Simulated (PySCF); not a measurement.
## A survey of ²⁹Si NMR shifts

No solvent model, averaged over atoms made equivalent by symmetry, fast rotation or ring inversion, relativity neglected, one conformer. Structure optimised with GFN2-xTB; GIAO PBE0/pcSseg-1 shieldings; PySCF 2.14.

Shieldings were converted by a linear fit to measured shifts: ²⁹Si: δ = 279.94 − 0.822σ (rms 8.9 ppm, 72 shifts, 25.8 ppm with the 6 outliers that the fit left out vs TMS, solution or neat liquid). A few per cent of atoms miss by over 2 rms, more outside the fitted compound classes.

Task: Give the ²⁹Si shifts of `C[C@@H]1C[Si@@H](Cl)[Si@@H](O[SiH3])O1`.

Result: 
```
                                                              compound                                                environment  δ (ppm)
[CH3:1][C@@H:2]1[CH2:3][Si@@H:4]([Cl:5])[Si@@H:6]([O:7][SiH3:8])[O:9]1  Si4: silicon bonded to C, Cl, Si, H, in a 5-membered ring    -18.7
[CH3:1][C@@H:2]1[CH2:3][Si@@H:4]([Cl:5])[Si@@H:6]([O:7][SiH3:8])[O:9]1    Si6: silicon bonded to 2 O, Si, H, in a 5-membered ring    -30.4
[CH3:1][C@@H:2]1[CH2:3][Si@@H:4]([Cl:5])[Si@@H:6]([O:7][SiH3:8])[O:9]1                              Si8: silicon bonded to O, 3 H    -41.6
```

Task: Order these by ²⁹Si shift, lowest first.
A. C[Si](C)(C)c1ccpcc1
B. O[SiH](O)[C@H]1CCN1
C. C=N[SiH](OC)OC

Result: C (-51.0 ppm, silicon bonded to N, 2 O, H), B (-24.5 ppm, silicon bonded to C, 2 O, H), A (-8.8 ppm, silicon bonded to 4 C).

Cost: 4 timed runs behind this (PBE0/pcSseg-1 NMR shielding; inputs of 16 to 23 atoms) needed 33 s to 2.7 min of wall time each, on one thread of Arm Neoverse N1 or Arm Neoverse V1 (where recorded). Some hosts were shared with other jobs, which can slow a run.
